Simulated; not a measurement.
A set of 12 reactions (bond dissociation), with CCSD(T)/CBS values in kJ/mol:

```tsv
reaction	ΔE
`BO[SiH](O)[SiH3]` → `B[O]`• + `O[SiH][SiH3]`•	486.0
`COC(C)(C)C` → `C[C](C)C`• + `C[O]`•	384.9
`CC(=O)Cl` → `C[C]=O`• + Cl•	362.8
`C[O][Ga]([CH3])[SH]` → `C[O][Ga][CH3]`• + `[SH]`•	381.7
`C[Si](N)(S)Cl` → `[SH]`• + `C[Si](N)Cl`•	407.0
`[F][Ge]([F])([Cl])[Cl]` → Cl• + `[F][Ge]([F])[Cl]`•	415.2
`C[Te]C` → `[CH3]`• + `C[Te]`•	273.2
`CC(C)(C)[O][AlH2]` → `C[C](C)C`• + `[O][AlH2]`•	432.7
`[CH3][In]([NH2])[OH]` → `[CH3][In][NH2]`• + `[OH]`•	407.5
`[CH3][SnH]([CH3])[SiH3]` → `[CH3]`• + `[CH3][SnH][SiH3]`•	308.3
`O[SiH2]O[SiH2]F` → `[O][SiH2]O`• + `F[SiH2]`•	603.6
`O=NF` → F• + `[N]=O`•	259.7
```

Calculated with an electronic-structure code (gas phase, PBE0-D4/def2-TZVP geometries, no zero-point term in ΔE). CCSD(T)/CBS adds triple-zeta CCSD(T) − MP2 to the extrapolated MP2 energy (def2 sets, frozen cores). Small cases extrapolate CCSD(T) itself. Functionals use def2-TZVPP. B3LYP here is the variant with VWN-RPA as its local correlation; programs differ in this. No spin–orbit coupling; open shells (•) take unrestricted orbitals. Spin–orbit coupling would lower the free atoms: a little for Cl, F. Elements past krypton have def2 core potentials. For Ga, Ge, In, Sn, Te outer-core shells are correlated without core-valence functions, so the limit isn't a true one: a few kJ/mol of doubt a bond, and 10 to 20 or more in all where bonds break to atoms. Scalar relativity is left out up to krypton. One conformer a species, not always the lowest.

Q: Give the mean, mean absolute and largest difference (level minus CCSD(T)/CBS, kJ/mol) for: PBE-D4, r2SCAN-D4, PBE0-D4, B3LYP-D4, ωB97X-V, ωB97M-V, B2PLYP, PBE0, HF/def2-TZVPP, CCSD(T)/def2-TZVPP, HF/def2-QZVPP, MP2/def2-QZVPP, SCS-MP2/def2-QZVPP, MP2/CBS(def2). (Best estimate.)

A: The calculation gave: 
```csv
level,mean,mean absolute,largest
PBE-D4,-18.3,31.6,-69.0
r2SCAN-D4,-29.2,33.3,-57.7
PBE0-D4,-22.4,22.9,-43.9
B3LYP-D4,-31.6,31.6,-48.0
ωB97X-V,-10.1,10.1,-20.4
ωB97M-V,-9.5,10.9,-16.2
B2PLYP,-24.9,24.9,-35.9
PBE0,-29.2,29.2,-51.7
HF/def2-TZVPP,-146.5,146.5,-244.8
CCSD(T)/def2-TZVPP,-14.6,14.6,-20.4
HF/def2-QZVPP,-146.6,146.6,-243.4
MP2/def2-QZVPP,23.4,23.4,45.7
SCS-MP2/def2-QZVPP,11.2,11.2,37.5
MP2/CBS(def2),29.7,29.7,51.6
```

The largest T1 diagnostic in the set is 0.040, for `B[O]`• (customary mark 0.045).

CCSD(T)/CBS is a level of theory with its own doubt, and the functionals carry their triple-zeta basis error, so these figures describe this set and don't rank the functionals.

Wall times of runs on species here (2 to 18 atoms): PBE-D4/def2-TZVPP single point (30 runs), 0.45 to 16 s each on 2 to 4 threads, plus one NVIDIA H100 GPU for 4 of the runs; B97M-V/def2-TZVPP single point (27 runs), 0.96 to 35 s each on 2 to 4 threads, plus one NVIDIA H100 GPU for 3 of the runs; CCSD(T)/def2-QZVPP single point (10 runs), 2.7 s to 5.4 min each on 2 threads, plus one NVIDIA H100 GPU for 4 of the runs; PBE0-D4/def2-TZVP vibrational analysis (25 runs), 2.7 s to 3.5 min each on 2 to 4 threads, plus one NVIDIA H100 GPU for one of the runs. They ran on various AMD EPYC, Arm Neoverse and Intel Xeon processors (where recorded). Some hosts and some GPUs were shared with other jobs. The program was a development build.
